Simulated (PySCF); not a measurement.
aluminum atom (Al), doublet.

Here is a job for PySCF.
```python
from pyscf import gto, scf, dft, solvent

mol = gto.Mole()
mol.atom = '''
    Al    0.000000    0.000000    0.000000
'''
mol.basis = 'aug-cc-pvdz'
mol.charge = 0
mol.spin = 1
mol.verbose = 3
mol.build()

mf = dft.UKS(mol)
mf.xc = 'pbe'
mf = mf.PCM()
mf.with_solvent.method = 'SS(V)PE'
mf.with_solvent.eps = 2.3741
mf.kernel()
mf.analyze()
```

Task: What total energy does PBE/aug-cc-pVDZ, SS(V)PE(toluene) (PySCF) give?

Result: -242.225522 Ha

Task: Give the <S^2> at the level PBE/aug-cc-pVDZ, SS(V)PE(toluene).

Result: 0.755

Task: Predict the number of basis functions from PBE/aug-cc-pVDZ, SS(V)PE(toluene).

Result: 27

These values belong to the state on which the SCF converged, which isn't shown to be the lowest.
